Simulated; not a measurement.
Species: Cr3+. Configuration: [Ar] 3d3 (the NIST ground configuration).

Calculated with a radial shooting solver on a logarithmic mesh with Libxc functionals: scalar-relativistic Kohn-Sham, RPBE, spin-unpolarised, spherical densities, finite nucleus; Fermi nuclear charge, rms radius 3.6452 fm.

Energy parts (Ry):
| part | energy |
|---|---|
| total | -2097.49472 |
| kinetic | 2118.92067 |
| electron-nucleus | -4944.66594 |
| Hartree | 823.73216 |
| exchange-correlation | -95.48161 |

Orbitals (lengths in bohr, moments of r in powers of bohr; r(max) is where P^2 peaks; r(90%) holds 90 % of the orbital's charge):
| orbital | occ. | eigenvalue (Ry) | r(max) | <r^2> | r(90%) | <r^4> |
|---|---|---|---|---|---|---|
| 1s | 2 | -435.2134 | 0.04160 | 0.005430 | 0.113 | 0.00007588 |
| 2s | 2 | -52.02126 | 0.2434 | 0.1014 | 0.455 | 0.01802 |
| 2p | 6 | -44.17419 | 0.1978 | 0.08310 | 0.426 | 0.01412 |
| 3s | 2 | -8.28967 | 0.7729 | 0.9064 | 1.32 | 1.313 |
| 3p | 6 | -6.15480 | 0.7914 | 1.031 | 1.44 | 1.815 |
| 3d | 3 | -2.86971 | 0.7948 | 1.537 | 1.85 | 5.164 |
| 4s | 0 | -2.13977 | 2.214 | 6.664 | 3.51 | 64.93 |
| 4p | 0 | -1.67939 | 2.503 | 8.566 | 3.99 | 108.3 |

The highest occupied level is 3d at -39.044 eV. The density falls to 0.001 e/bohr^3 at r = 2.80 bohr.

Run time: the calculation behind this needed 0.07 s of wall time on one thread of Arm Neoverse V2. The host was shared, so the time is rough.
